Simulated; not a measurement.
Results of a calculation; reference values are marked as such.
All-electron atom: Db3+ in [Rn] 5f14 6d2.

Code: a radial shooting solver on a logarithmic mesh with Libxc functionals. Model: Dirac Kohn-Sham, PBEsol, spin-unpolarised, spherical densities, point nucleus; open shells are shared between the two j in proportion to 2j + 1.

Energy parts (eV):
part                       energy
total                 -1082524.14
kinetic                1466220.72
electron-nucleus      -2923463.10
Hartree                 391275.88
exchange-correlation    -16557.64

Orbitals (lengths in bohr, moments of r in powers of bohr; <r^-3> diverges for s and p1/2):
orbital  occ.  eigenvalue (eV)  <r^-3>
1s1/2       2        -161791.9       -
2s1/2       2        -31899.00       -
2p1/2       2        -30853.59       -
2p3/2       4        -23263.98   57740
3s1/2       2        -8397.230       -
3p1/2       2        -7929.119       -
3p3/2       4        -6120.568   15200
3d3/2       4        -5433.414    2742
3d5/2       6        -5101.688    1928
4s1/2       2        -2321.256       -
4p1/2       2        -2103.994       -
4p3/2       4        -1602.287    4311
4d3/2       4        -1275.002   750.8
4d5/2       6        -1189.155   510.6
4f5/2       6        -757.9702   135.5
4f7/2       8        -733.4525   124.2
5s1/2       2        -577.0542       -
5p1/2       2        -485.2090       -
5p3/2       4        -349.2999    1159
5d3/2       4        -218.8759   176.7
5d5/2       6        -199.1587   117.4
6s1/2       2        -110.8733       -
6p1/2       2         -81.8616       -
6p3/2       4         -58.7648   182.6
5f5/2       6         -51.9548   19.36
5f7/2       8         -48.6110   17.24
6d3/2     0.8         -28.3200   15.41
6d5/2     1.2         -26.6512   9.814

The highest occupied level is 6d5/2 at -26.651 eV. The density falls to 0.001 e/bohr^3 at r = 3.60 bohr. For comparison, the ionisation energy in NIST's Atomic Spectra Database is 33 eV (theoretical). In exact Kohn-Sham theory the highest level is minus the ionisation energy, but local and semilocal functionals leave it too shallow, through self-interaction and a potential that decays too fast; potentials with the right tail come closer. Summed over all electrons, <r^2> = 50.36 bohr^2, which gives a Langevin (diamagnetic) susceptibility term of -39.9 x 10^-6 cm^3/mol.

Beside tabulated values, note that spin-unpolarised runs miss the spin-polarisation part of the exchange energy of open shells.

Run time: the run behind this took 0.26 s of wall time on one thread (processor not recorded).
